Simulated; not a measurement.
Coherent X-ray form factor from a spherical all-electron density. Calculated with a radial shooting solver on a logarithmic mesh with Libxc functionals: scalar-relativistic Kohn-Sham, PBE, spin-polarised, spherical densities, finite nucleus; Fermi nuclear charge, rms radius of each element as measured or else 0.836 A^(1/3) + 0.57 fm.

sin(theta)/lambda (1/angstrom),f0 (electrons)
0.05,82.613
0.1,81.480
0.15,79.677
0.2,77.317
0.25,74.538
0.3,71.483
0.4,65.061
0.5,58.862
0.6,53.303
0.8,44.379
1,37.775
1.25,31.498
1.5,26.486
2,19.180

The species is in the configuration that NIST lists as its ground one. Which atom or ion scatters so?

Answer. The berkelium ion Bk14+, [Hg] 5f2 6p1. Extrapolating in s^2 from the first two rows gives f0(0) = 83.0, near the electron count 83; among species with that count, the fall with angle is slower the higher Z, and the table is that of Z = 97; from so few rows the species is fixed only to a neighbour or two.

Run time: the run behind this needed 0.31 s of wall time on one thread (processor not recorded).
